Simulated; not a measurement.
Program: an electronic-structure code. Geometries: PBE0-D4/def2-TZVP. ΔE: electronic, gas phase. CCSD(T)/CBS is the MP2 limit (def2-TZVPP, def2-QZVPP) plus CCSD(T) − MP2 in def2-TZVPP, frozen cores. This one scheme is used for every species. DFT in def2-TZVPP. B3LYP here is the variant with VWN-RPA as its local correlation; programs differ in this. One conformer a species, not always the lowest.

`CC(F)[SiH2][SiH3]` + H₂S → `[SiH3][SiH2]S` + `CCF`  (ligand exchange at the Si–C bond)

`CC(F)[SiH2][SiH3]`:

Cartesian coordinates in Å:
```
C 0.758 2.180 0.104
C 0.810 0.678 -0.028
F 1.472 0.147 1.090
Si -0.896 -0.167 -0.153
Si -0.666 -2.490 -0.014
H 0.289 2.618 -0.781
H 0.177 2.478 0.980
H 1.765 2.593 0.198
H 1.412 0.401 -0.902
H -1.503 0.219 -1.459
H -1.770 0.346 0.939
H 0.313 -2.959 -1.033
H -0.187 -2.892 1.335
H -1.973 -3.151 -0.276
```

H₂S:

```xyz
3

S    -0.548   -0.175    0.229
H     0.433    0.623    0.675
H     0.115   -0.449   -0.904
```

`[SiH3][SiH2]S`:

Z-matrix (Å, degrees):
```
Si
Si 1 2.338
H 1 1.487 2 109.5
H 1 1.486 2 110.0 3 119.9
H 1 1.486 2 110.0 3 -119.8
S 2 2.143 1 106.2 3 -179.6
H 2 1.488 1 110.6 3 60.1
H 2 1.488 1 110.6 3 -59.3
H 6 1.344 2 95.4 1 -179.6
```

`CCF`:

Cartesian coordinates in Å:
```
C -0.171 -0.629 -0.410
C 0.228 0.572 0.404
F -0.815 1.484 0.449
H 0.654 -1.345 -0.443
H -0.415 -0.339 -1.433
H -1.039 -1.123 0.030
H 1.092 1.083 -0.031
H 0.467 0.297 1.436
```

```json
{"level": "PBE-D4", "ΔE (kcal/mol)": "-18.4", "difference from CCSD(T)/CBS": "0.4"}
{"level": "r2SCAN-D4", "ΔE (kcal/mol)": "-19.0", "difference from CCSD(T)/CBS": "-0.2"}
{"level": "ωB97X-V", "ΔE (kcal/mol)": "-18.4", "difference from CCSD(T)/CBS": "0.4"}
{"level": "ωB97M-V", "ΔE (kcal/mol)": "-18.1", "difference from CCSD(T)/CBS": "0.7"}
{"level": "PBE", "ΔE (kcal/mol)": "-19.0", "difference from CCSD(T)/CBS": "-0.2"}
{"level": "r2SCAN", "ΔE (kcal/mol)": "-19.3", "difference from CCSD(T)/CBS": "-0.5"}
{"level": "B3LYP", "ΔE (kcal/mol)": "-19.2", "difference from CCSD(T)/CBS": "-0.4"}
{"level": "HF/def2-TZVPP", "ΔE (kcal/mol)": "-21.4", "difference from CCSD(T)/CBS": "-2.6"}
{"level": "MP2/def2-TZVPP", "ΔE (kcal/mol)": "-19.6", "difference from CCSD(T)/CBS": "-0.8"}
{"level": "SCS-MP2/def2-TZVPP", "ΔE (kcal/mol)": "-19.3", "difference from CCSD(T)/CBS": "-0.5"}
{"level": "CCSD/def2-TZVPP", "ΔE (kcal/mol)": "-18.5", "difference from CCSD(T)/CBS": "0.3"}
{"level": "CCSD(T)/def2-TZVPP", "ΔE (kcal/mol)": "-18.2", "difference from CCSD(T)/CBS": "0.6"}
{"level": "HF/def2-QZVPP", "ΔE (kcal/mol)": "-21.4", "difference from CCSD(T)/CBS": "-2.6"}
{"level": "MP2/def2-QZVPP", "ΔE (kcal/mol)": "-19.9", "difference from CCSD(T)/CBS": "-1.1"}
{"level": "HF/CBS(def2)", "ΔE (kcal/mol)": "-21.4", "difference from CCSD(T)/CBS": "-2.6"}
{"level": "CCSD/CBS(def2)", "ΔE (kcal/mol)": "-19.1", "difference from CCSD(T)/CBS": "-0.3"}
{"level": "CCSD(T)/CBS", "ΔE (kcal/mol)": "-18.8", "difference from CCSD(T)/CBS": "0"}
```

Largest T1 diagnostic among the species: 0.012.

From PBE to PBE0 (25 % exact exchange), in def2-TZVPP and without D4, ΔE moves by −0.9 kcal/mol. The D4 term adds +0.8 kcal/mol with B3LYP and +0.5 kcal/mol with PBE0; it sums over pairs of atoms, weighted by their polarisabilities, and B3LYP, whose exchange is more repulsive, gets the larger term.

CCSD(T)/CBS has its own doubt, a few kJ/mol and more with outer-core shells, so smaller differences from it don't rank the levels.

Wall-clock times of runs on species here (3 to 14 atoms): PBE-D4/def2-TZVPP single point (4 runs), 0.2 to 2.9 s each on 2 to 4 threads; r2SCAN-D4/def2-TZVPP single point (4 runs), 0.45 to 6 s each on 2 to 4 threads; wB97X-V/def2-TZVPP single point (4 runs), 0.45 to 10 s each on 2 to 4 threads; wB97M-V/def2-TZVPP single point (4 runs), 0.7 to 14 s each on 2 to 4 threads; MP2/def2-QZVPP single point (3 runs), 10 to 27 s each on 2 to 4 threads; PBE0-D4/def2-TZVP vibrational analysis (3 runs), 2.9 s to 1.8 min each on 2 threads. They ran on Arm Neoverse V1 or Arm Neoverse V2 (where recorded). Some hosts were shared, and the program was a development build.
